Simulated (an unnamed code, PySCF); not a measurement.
Reaction (SMILES): [SiH3]O[Si](Cl)(Cl)O[SiH3] + 6 [H][H] (H2) -> 2 Cl (HCl) + 2 O (H2O) + 3 [SiH4] (SiH4)
Each molecule is optimised on its own at B3LYP-D3(BJ)/def2-TZVP (unnamed code), one conformer each, not searched for the lowest.

Quantity: energy of full hydrogenation (enthalpy at 298 K, with B3LYP-D3(BJ) rigid-rotor harmonic-oscillator terms from PySCF), in kJ/mol. Correlated levels leave the core frozen unless marked. No spin-orbit coupling. No relativistic terms. CBS marks a two-point X^-3 extrapolation of the correlation energy; Hartree-Fock from the larger set.

CCSD(T)/CBS(cc-pV(T+d)Z,cc-pV(Q+d)Z) (unnamed code) gives 560.5 kJ/mol.

Task: Another calculation gave 457.7 kJ/mol. Which level was it?
(A) B97M-V/def2-TZVPD (unnamed code)
(B) PBE0/def2-TZVPD (unnamed code)
(C) CAM-B3LYP/def2-TZVPD (unnamed code)
(D) revPBE/def2-TZVPD (unnamed code)

Result: D, revPBE/def2-TZVPD (unnamed code). The others give 485.9 (PBE0), 538.8 (B97M-V), 509.2 (CAM-B3LYP) kJ/mol.
